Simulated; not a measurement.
Initial-state core-level shifts of the protactinium ion Pa+ when its valence configuration changes from [Rn] 5f2 7s2. All-electron calculation, Dirac Kohn-Sham, PBE, spin-unpolarised, spherical densities, finite nucleus; open shells fill j = l - 1/2 first; Fermi nuclear charge, rms radius 5.6995 fm. Program: a radial shooting solver on a logarithmic mesh with Libxc functionals. Shifts are changes of the shell-averaged eigenvalues in eV (positive: less bound); the change of the density at the nucleus, which sets a Mossbauer isomer shift, is in e/bohr^3, on a base of 5.723e+06.

| valence | 2p | 3p | 4s | 4f | density at nucleus |
|---|---|---|---|---|---|
| 5f3 7s1 | +5.152 | +5.423 | +5.388 | +5.409 | -275.5 |
| 5f1 6d1 7s2 | -4.576 | -4.960 | -4.902 | -4.925 | +120.8 |
| 5f2 7s1 7p1 | -0.933 | -0.932 | -0.934 | -0.933 | -153.3 |
| 5f1.5 6d0.5 7s2 | -2.222 | -2.404 | -2.379 | -2.390 | +58.5 |
| 5f2 6d1 7s1 | +1.482 | +1.457 | +1.449 | +1.449 | -193.4 |
| 5f2 7p2 | -1.838 | -1.838 | -1.841 | -1.840 | -312.8 |
| 5f1 6d2 7s1 | -2.903 | -3.306 | -3.261 | -3.284 | -92.9 |
| 5f1 6d1 7s1 7p1 | -5.504 | -5.891 | -5.835 | -5.858 | -45.8 |
| 5f1.5 6d0.5 7p2 | -4.059 | -4.245 | -4.224 | -4.234 | -267.7 |

Run times: 10 timed runs behind this took 0.19 to 0.26 s of wall time each (median 0.21 s), on one thread (processor not recorded).
